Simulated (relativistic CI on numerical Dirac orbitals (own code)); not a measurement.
## One change at a time: Fm82+

Base calculation: Dirac-Coulomb-Breit CI, KLI orbitals optimised for each configuration, model QED (radiative potential, 1s self-energy scaled to tabulated hydrogen-like ionisation energies), unscaled Slater integrals.

Configuration list (outside the closed core [Ne]): 3s2.3p6, 3s2.3p5.3d, 3s.3p6.3d, 3s2.3p5.4s, 3s2.3p5.4p, 3s2.3p5.4d, 3s2.3p5.4f, 3s.3p6.4s, 3s.3p6.4p, 3p6.3d.4p, 3s.3p6.4d, 3s.3p6.4f, 3s2.3p5.5s, 3s2.3p5.5p, 3s2.3p5.5d, 3s2.3p5.5f, 3s2.3p5.5g, 3s.3p6.5s, 3s2.3p5.6s, 3s2.3p5.6p, 3s.3p6.5p, 3s2.3p5.6d, 3p6.3d2, 3p5.3d3, 3p5.3d2.4s, 3p5.3d2.4p, 3p5.3d2.4d, 3p5.3d2.4f, 3p6.3d.4s, 3p5.3d.4s2, 3p5.3d.4s.4p, 3p5.3d.4s.4d, 3p5.3d.4s.4f. Double excitations out of closed p, d and f shells are left out; levels of such configurations are missing from the list, as are those of other unlisted configurations, and high levels can miss mixing partners. These lack a partner that the ground configuration has and come out too high: 3s2.3p5.5s, 3s2.3p5.5p, 3s2.3p5.5d, 3s2.3p5.5f, 3s2.3p5.5g.

Variants: (1) P86 correlation estimate; (2) one mean potential for all configurations. Shifts of the energy above 3s2.3p6 1S_0, in eV, for the lowest level and the first level of each name with at least 55 % of one term (blank where a level changes its place among those of its configuration and J or its character, or is not in the variant):

```
           Level     Base   Δ(1)   Δ(2)
    3s2.3p6 1S_0     0.00   0.00   0.00
3s2.3p5.3d 3P°_0   353.71  +0.54  -0.63
3s2.3p5.3d 3P°_1   372.32  +0.54  -0.63
3s2.3p5.3d 3F°_4   678.72  +0.54  -0.63
3s2.3p5.3d 3D°_3   703.77  +0.54  -0.63
3s2.3p5.3d 1P°_1   747.09  +0.54  -0.63
3s2.3p5.3d 3F°_2  1929.33  +0.54  -0.63
  3s.3p6.3d 3D_1  2291.98  +0.70  -0.40
  3s.3p6.3d 3D_2  2303.24  +0.70  -0.40
  3s.3p6.3d 3D_3  2606.75  +0.70  -0.41
  3s.3p6.3d 1D_2  2628.62  +0.70  -0.42
    3p6.3d2 3F_2  4608.22  +1.29  -0.77
3s2.3p5.4s 3P°_2  4646.71  +1.85  -2.06
    3p6.3d2 3P_0  4646.92  +1.29  -0.71
3s2.3p5.4s 1P°_1  4652.88  +1.85  -2.03
    3p6.3d2 3F_3  4917.40  +1.29  -0.82
    3p6.3d2 1G_4  4937.65  +1.29  -0.80
    3p6.3d2 3P_1  4942.63  +1.29  -0.78
    3p6.3d2 3F_4  5238.44  +1.29  -0.86
    3p6.3d2 1S_0  5290.51  +1.29  -0.78
 3s2.3p5.4p 1P_1  5393.54  +1.89  -1.84
 3s2.3p5.4p 3D_3  5393.57  +1.89  -1.84
```

At this charge energies of transitions that change n are usually good to better than 1 %, and those within a shell (Δn = 0) to a few per cent.

Ionisation energy from the two ground configurations alone: base 11849.2 eV; P86 correlation estimate 11851.7 eV. The NIST ASD value (theoretical) is 11850 eV.

LS names give the leading component of a level, which can be under half, so a name can repeat, a term be missing and a line seem to break the LS rules.

Run times: 3 timed runs behind this took 2.4 to 2.7 s of wall time each, on one thread of Intel Xeon 6975P-C (Granite Rapids). The hosts were shared, so the times are rough.
